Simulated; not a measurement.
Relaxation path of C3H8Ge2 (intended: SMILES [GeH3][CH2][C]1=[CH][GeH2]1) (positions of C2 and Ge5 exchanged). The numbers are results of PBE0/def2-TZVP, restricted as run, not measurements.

```xyz
13

Ge     1.7996    -0.8341     0.6307
C     -2.1204    -0.2107    -0.0509
C     -0.4746     0.4627    -0.4115
C     -1.4536     1.4749    -0.0378
Ge     0.9337     0.1664    -0.7947
H      1.0308    -2.1593     0.8659
H      1.7847     0.0089     1.9312
H      3.2633    -1.1446     0.2271
H      1.4802     1.1174    -0.9613
H      0.9445    -0.4342    -1.7273
H     -1.6561     2.5248     0.1417
H     -3.1292    -0.3242    -1.2221
H     -2.4028    -0.6479     1.4090
```
Charge 0, spin multiplicity 1.

Energy above the end point at the optimiser's evaluations (trial steps that it rejected included):

```csv
evaluation,kcal/mol
1,415.07
3,40.21
5,2.45
8,0.15
10,0.03
12,0.01
14,0.01
16,0.00
18,0.00
21,0.00
23,0.00
25,0.00
```

Distances along the way (Å):

```
evaluation  Ge1–C2  C2–H9  C2–H10  C4–Ge5
----------  ------  -----  ------  ------
1             4.03   3.94    3.50    2.83
5             4.46   4.25    3.94    3.07
10            4.45   4.34    3.89    3.11
15            4.50   4.34    3.85    3.11
20            4.50   4.34    3.85    3.11
25            4.50   4.34    3.84    3.11
```

Outcome: it rearranges, SMILES [GeH3][GeH2][C]1=CC1; minimum (C1). The multiplicity was held at 1; other spin states were not compared, and one may lie lower. Another start of this set ends 5.24 kcal/mol lower at this level ([CH3][GeH2][C]1=[CH][GeH2]1; C1).
